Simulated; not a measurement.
The gradient vanishes at this geometry of FH5OSi2.

```xyz
9

F     -1.3135    -1.4470    -0.9535
Si     1.3841     0.0416    -0.0456
O     -1.8348     0.9201     0.1618
Si    -0.9043    -0.4325     0.2230
H      1.5838     0.8096    -1.2970
H      2.1742    -1.2070    -0.1131
H      1.8624     0.8581     1.0926
H     -1.6995     1.5329    -0.5682
H     -1.2524    -1.0758     1.4998
```
Charge 0, spin multiplicity 1.

Task: A frequency calculation with frozen-core MP2/def2-TZVP, restricted follows. What does it show?

Result: Minimum. Vibrational wavenumbers (cm⁻¹): 88, 146, 197, 270, 327, 431, 521, 538, 780, 836, 844, 895 (the lowest ones). Another start of this set ends 31.1 kcal/mol lower at this level (F[SiH2]O[SiH3]; C1).
